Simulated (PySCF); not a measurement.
Here is a job for PySCF.
```python
from pyscf import gto, scf, dft

mol = gto.Mole()
mol.atom = '''
    B    -0.000129    0.000175   -0.010652
    Cl    0.026664    1.722908    0.028970
    Cl    1.478870   -0.884263   -0.031397
    Cl   -1.505497   -0.838697    0.005559
'''
mol.basis = 'cc-pv(t+d)z'
mol.charge = 0
mol.spin = 0
mol.verbose = 4
mol.build()

mf = dft.RKS(mol)
mf.xc = 'r2scan'
mf = mf.density_fit(auxbasis='def2-universal-jkfit')
mf.kernel()
```

Task: What does this run give for the Mulliken (on the basis functions themselves) charges in atom order, total energy, nuclear repulsion energy, HOMO-LUMO gap, dipole moment?

Result: 
```yaml
Mulliken (on the basis functions themselves) charges in atom order: B1 0.14, Cl2 -0.05, Cl3 -0.05, Cl4 -0.05
total_energy: -1405.537581 Ha
nuclear_repulsion_energy: 232.0026 Eh
HOMO-LUMO gap: 5.71 eV
dipole_moment: 0.01 D
```

Task: Roughly what does it cost on one core?

Result: about 19 core-seconds (a rough figure).
